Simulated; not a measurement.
One elementary step

Start structure (Si$_{2}$H$_{8}$Cl$_{2}$O$_{3}$, singlet), relaxed at PBE0-D4/def2-TZVP:

```
atom    x (Å)    y (Å)    z (Å)
 Si1  -1.1069   0.0331  -1.2840
 Si2   0.7657  -1.3281  -1.5858
 Cl3  -2.2639   0.0491  -2.9654
 Cl4  -2.2539  -0.9045   0.1957
  O5  -0.8110   1.5567  -0.8782
  H6   0.6739   1.1413   1.7297
  O7   0.8891   1.8753   1.1176
  H8  -0.7290  -0.5987   2.0084
  O9   0.0472  -0.3096   2.5079
 H10   1.4970  -1.4228  -0.2927
 H11   0.3280  -2.6872  -1.9949
 H12   1.6657  -0.7534  -2.6176
 H13  -0.1678   1.7435  -0.1458
 H14   0.8492   2.6851   1.6303
 H15   0.6168  -1.0797   2.5747
```

The step: Si₂H₄Cl₂O ([OH][Si]([SiH3])([Cl])[Cl]) + H₂O + H₂O → SiH₂Cl₂O₂ ([OH][Si]([OH])([Cl])[Cl]) + SiH₄ + H₂O; bonds formed: Si1–O7, Si2–H8, H6–O9; bonds broken: Si1–Si2, H6–O7, H8–O9. Program: an electronic-structure code. Basis: def2-TZVPP and def2-QZVPP. Cores are frozen in the correlated methods. Extrapolation: Hartree–Fock as exp(−7.88 √X), correlation as X^−2.97. Energies below are by CCSD(T) at an estimated basis limit (MP2 extrapolated from triple and quadruple zeta, plus CCSD(T) − MP2 in triple zeta).

(1) What are the electronic barrier and the energy of the step, from the start structure to the end structure? (To be estimated.)

The T1 diagnostic stays at or below 0.012.

## Answers

(1) The calculation gives: Barrier 2.462 eV; step energy -0.867 eV (downhill); reverse barrier, their difference, 3.329 eV. Barrier and step energy count from the start structure, the reverse barrier from the end structure.

The saddle point: One imaginary mode of 1090i cm⁻¹.
| pair | start (Å) | saddle (Å) | end (Å) |
| --- | --- | --- | --- |
| Si1–O7 | 3.63 | 1.79 | 1.61 |
| Si2–H8 | 3.96 | 1.83 | 1.49 |
| H6–O9 | 1.76 | 1.03 | 0.96 |
| Si1–Si2 | 2.33 | 2.58 | 4.74 |
| H6–O7 | 0.98 | 1.52 | 3.16 |
| H8–O9 | 0.97 | 1.26 | 2.91 |

Zero-point energy (harmonic, PBE0-D4): ZPE is 2.534 eV at the start and 2.440 eV at the saddle, so the barrier goes from 2.462 to 2.367 eV.

Labels in which every atom is bracketed show which atoms are joined, not bond orders.

For scale, one of the runs: CCSD(T)/def2-TZVPP, 373 basis functions, launched by `dft run in.yaml --threads 4 --pin off --events-out ev --progress --plain --max-ram 66560MiB --backend cuda --devices 0, --max-vram 37GiB`. The run took 25 s on 4 CPU threads of an AMD EPYC 7R13 and a share of one NVIDIA H100 (shared host), with 0.85 GiB of host memory at its peak.
